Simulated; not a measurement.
Calculation: the program with CAM-B3LYP-D3(BJ)/def2-SVP // PBE-D3(BJ)/def2-SVP. Isolated molecules, 0 K electronic values unless said otherwise.

Reference species: Si29H35-Cl (neutral, multiplicity 1).

The LUMO is -0.77 eV and the dipole moment is 1.55 D. The HOMO is -8.25 eV.

After one change: the LUMO falls by 0.03 eV; the dipole moment stays essentially unchanged; the HOMO stays essentially unchanged.

Task: Which change was made? The new species is one of these.
(A) Si29H35-F
(B) Si29H34S (one Si=S double bond)
(C) Si29H34O (one Si=O double bond)
(D) Si29H36 nanodot

Result: A, Si29H35-F
